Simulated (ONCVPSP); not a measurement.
## Which change was made? (At, ONCV)

* Element: astatine (At)
* Generator: ONCVPSP 4.0.1
* Type: optimised norm-conserving Vanderbilt (ONCV)
* Functional: PBEsol
* Relativity: scalar-relativistic
* Frozen core: [Xe] 4f14 5d10
* Valence charge: 7
* Reference configuration: 6s2 6p5
* Partial waves: 6s: rc 1.75 bohr, ncon 4, nbas 9, qcut 3.2 1/bohr, 1 projector; 6p: rc 1.80 bohr, ncon 4, nbas 8, qcut 5.4 1/bohr, 2 projectors, debl 1.4 Ha
* Local potential: polynomial inside 1.65 bohr (lpopt 5, dvloc0 0 Ha)
* Core correction: Teter function, fcfact 3, rcfact 1.4

Cutoffs, loose and tight: the cutoffs (Ha) at which the residual kinetic energy of the hardest occupied pseudo-wave falls to 1 and 0.1 mHa per electron. They do not see the model core or the augmentation charge, which bear on the density cutoff. Test errors are all-electron minus pseudo excitation energies from the reference, over the configurations 6s2 6p4; 6s2 6p3; 6s2 6p2; 6s2 6p4.5; variants that change the core or the reference have their own tests.

The base gives: outcome: generated; cutoff, loose: 43 Ha; cutoff, tight: 75 Ha; bound ghosts: s, p; GHOST(+) flags above zero: none; largest test error (meV): -204.

(1) After one change the result is: outcome: generated; cutoff, loose: 43 Ha; cutoff, tight: 75 Ha; bound ghosts: s, p; GHOST(+) flags above zero: none; largest test error (meV): -1189. Which change was it?
A. core correction Teter function, fcfact 3, rcfact 1.8
B. core correction Teter function, fcfact 3, rcfact 2.06
C. core correction Teter function, fcfact 3, rcfact 1.2
D. core correction Teter function, fcfact 3, rcfact 1.58

Results:

(1) B. The others give: core correction Teter function, fcfact 3, rcfact 1.2 → outcome: generated; cutoff, loose: 43 Ha; cutoff, tight: 75 Ha; bound ghosts: s, p; GHOST(+) flags above zero: none; largest test error (meV): -115 | core correction Teter function, fcfact 3, rcfact 1.58 → outcome: generated; cutoff, loose: 43 Ha; cutoff, tight: 75 Ha; bound ghosts: s, p; GHOST(+) flags above zero: none; largest test error (meV): -408 | core correction Teter function, fcfact 3, rcfact 1.8 → outcome: generated; cutoff, loose: 43 Ha; cutoff, tight: 75 Ha; bound ghosts: s, p; GHOST(+) flags above zero: none; largest test error (meV): -773.

Cost: 5 timed runs behind this took 3.1 to 3.2 s of wall time each (median 3.1 s), on one thread (processor not recorded).
